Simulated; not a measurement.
Values are calculated unless marked as measured or tabulated.
The lawrencium ion Lr52+, 51 electrons, occupied as [Kr] 4d10 4f5.

Code: a radial shooting solver on a logarithmic mesh with Libxc functionals. Model: scalar-relativistic Kohn-Sham, PBE, spin-polarised, spherical densities, point nucleus; open shells are filled with parallel spins first (spin-orbit coupling, left out, can overturn this in heavy ions).

Energy parts (eV):
part                       energy
total                  -971761.05
kinetic                1229458.74
electron-nucleus      -2401568.85
Hartree                 213366.01
exchange-correlation    -13016.96

Orbitals (lengths in bohr, moments of r in powers of bohr; r(max) is where P^2 peaks):
\begin{tabular}{lrrrrr}
orbital & occ. & eigenvalue (eV) & r(max) & <r^4> & <1/r> \\ \hline
1s down & 1 & -156848.7 & 0.006451 & 1.031e-07 & 154.8 \\
1s up & 1 & -156848.7 & 0.006451 & 1.031e-07 & 154.8 \\
2s up & 1 & -32687.36 & 0.04001 & 0.00001328 & 36.48 \\
2s down & 1 & -32687.02 & 0.04001 & 0.00001328 & 36.48 \\
2p up & 3 & -26314.08 & 0.03566 & 0.00001402 & 27.99 \\
2p down & 3 & -26313.71 & 0.03566 & 0.00001401 & 27.99 \\
3s up & 1 & -10338.82 & 0.1143 & 0.0004591 & 13.28 \\
3s down & 1 & -10329.31 & 0.1142 & 0.0004579 & 13.30 \\
3p up & 3 & -8608.453 & 0.1202 & 0.0006050 & 10.97 \\
3p down & 3 & -8597.732 & 0.1201 & 0.0006032 & 10.98 \\
3d up & 5 & -7399.032 & 0.09886 & 0.0004705 & 10.01 \\
3d down & 5 & -7390.645 & 0.09877 & 0.0004684 & 10.02 \\
4s up & 1 & -4395.576 & 0.2481 & 0.007534 & 6.090 \\
4s down & 1 & -4381.842 & 0.2482 & 0.007564 & 6.079 \\
4p up & 3 & -3796.935 & 0.2686 & 0.01050 & 5.223 \\
4p down & 3 & -3784.728 & 0.2688 & 0.01055 & 5.212 \\
4d up & 5 & -3323.069 & 0.2669 & 0.01145 & 4.784 \\
4d down & 5 & -3310.851 & 0.2672 & 0.01153 & 4.772 \\
4f up & 5 & -2899.039 & 0.2204 & 0.008802 & 4.489 \\
4f down & 0 & -2883.946 & 0.2208 & 0.008902 & 4.481 \\
\end{tabular}

The highest occupied level is 4f up at -2899.0 eV. Spin moment in Bohr magnetons: 5. The density falls to 0.001 e/bohr^3 at r = 0.83 bohr. Summed over all electrons, <r^2> = 2.262 bohr^2, which gives a Langevin (diamagnetic) susceptibility term of -1.79 x 10^-6 cm^3/mol.

Cost: the run behind this took 0.19 s of wall time on one thread (processor not recorded).
